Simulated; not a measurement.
All-electron atom: the barium ion Ba2+ in [Xe] (the NIST ground configuration).

All-electron calculation, Dirac Kohn-Sham, XLYP, spin-unpolarised, spherical densities, finite nucleus; Fermi nuclear charge, rms radius 4.8378 fm. Program: a radial shooting solver on a logarithmic mesh with Libxc functionals.

Energy parts (hartree):
part                       energy
total                  -8139.7831
kinetic                 8689.0594
electron-nucleus      -19769.1301
Hartree                 3139.5682
exchange-correlation    -199.2807

Orbitals (lengths in bohr, moments of r in powers of bohr):
orbital	occ.	eigenvalue (hartree)	<r^4>	<r>	small-component weight
1s1/2	2	-1368.792	2.074e-06	0.02558	4.28e-02
2s1/2	2	-216.6552	0.0003457	0.1093	9.24e-03
2p1/2	2	-204.1297	0.0002187	0.09192	9.27e-03
2p3/2	4	-190.0934	0.0002685	0.09791	8.75e-03
3s1/2	2	-46.08408	0.01439	0.2917	2.79e-03
3p1/2	2	-40.82443	0.01352	0.2815	2.73e-03
3p3/2	4	-38.11198	0.01580	0.2935	2.59e-03
3d3/2	4	-28.87746	0.01238	0.2644	2.47e-03
3d5/2	6	-28.29917	0.01300	0.2681	2.43e-03
4s1/2	2	-9.40116	0.3836	0.6738	8.42e-04
4p1/2	2	-7.48934	0.4590	0.6968	7.78e-04
4p3/2	4	-6.92292	0.5350	0.7242	7.32e-04
4d3/2	4	-3.80009	0.8873	0.7947	5.90e-04
4d5/2	6	-3.70385	0.9329	0.8047	5.78e-04
5s1/2	2	-1.68201	13.19	1.631	1.79e-04
5p1/2	2	-1.18248	22.71	1.845	1.40e-04
5p3/2	4	-1.10420	26.99	1.926	1.29e-04

The highest occupied level is 5p3/2 at -30.047 eV. Summed over all electrons, <r^2> = 44.17 bohr^2, which gives a Langevin (diamagnetic) susceptibility term of -35 x 10^-6 cm^3/mol. For comparison, the ionisation energy in NIST's Atomic Spectra Database is 35.844 eV (measured). In exact Kohn-Sham theory the highest level is minus the ionisation energy, but local and semilocal functionals leave it too shallow, through self-interaction and a potential that decays too fast; potentials with the right tail come closer. The density falls to 0.001 e/bohr^3 at r = 3.76 bohr.

Run on one thread of a shared host, so times are rough (Arm Neoverse N1): 0.17 s of CPU time, 0.17 s wall, 14 iterations on 2254 mesh points.
